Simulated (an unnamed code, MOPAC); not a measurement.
Ge12Sn2H20 nanodot, form with Sn on one chosen set of sites, neutral singlet in the gas phase. In the def2 sets core potentials replace the inner electrons of Sn.

Cartesian coordinates (Å):
```xyz
34

Sn    -2.2732     0.7320     0.7624
Ge    -0.7087    -0.7087     2.3249
Ge    -0.6558     2.2020    -0.7140
Sn     0.7320    -2.2732     0.7624
Ge     0.7325     0.7325    -2.1072
Ge     2.2020    -0.6558    -0.7140
Ge    -3.6702    -0.8388    -0.8275
Ge    -2.1518    -2.1517    -2.2320
Ge    -0.8388    -3.6702    -0.8275
Ge    -0.6807    -0.6807    -3.5283
Ge     0.7647     0.7646     3.6202
Ge     0.7612     3.5850     0.7297
Ge     2.1504     2.1504     2.1477
Ge     3.5850     0.7611     0.7297
H     -3.3086     1.7606     1.7085
H     -1.5706    -1.5706     3.3035
H     -1.4947     3.1161    -1.6636
H      1.7606    -3.3086     1.7085
H      1.6252     1.6252    -3.0300
H      3.1161    -1.4947    -1.6636
H     -4.5998     0.0231    -1.7329
H     -4.5758    -1.7950     0.0053
H     -2.9979    -2.9978    -3.2368
H      0.0231    -4.5998    -1.7329
H     -1.7951    -4.5758     0.0053
H      0.2245    -1.5535    -4.4480
H     -1.5535     0.2245    -4.4480
H     -0.0926     1.6873     4.5373
H      1.6873    -0.0926     4.5373
H     -0.1320     4.4984     1.6223
H      1.6774     4.5051    -0.1331
H      3.0544     3.0543     3.0451
H      4.4984    -0.1321     1.6223
H      4.5051     1.6773    -0.1330
```
Charge 0, spin multiplicity 1.

All levels are single points at this geometry (PBE-D3(BJ)/def2-SVP); Pople sets use spherical d functions. Orbital energies aren't observables, and empty levels follow the basis.

PBE0-D3(BJ)/def2-SVP in the unnamed code gives gap (eV) = 5.93.

Q: Estimate the gap (eV) from each of these levels: PBE-D3(BJ)/def2-SVP in the unnamed code; AM1 in MOPAC; PM3 in MOPAC; PM6 in MOPAC; PM7 in MOPAC.

A: 
```tsv
level	gap (eV)
PBE-D3(BJ)/def2-SVP in the unnamed code	4.23
AM1 in MOPAC	7.55
PM3 in MOPAC	6.36
PM6 in MOPAC	8.03
PM7 in MOPAC	5.80
```
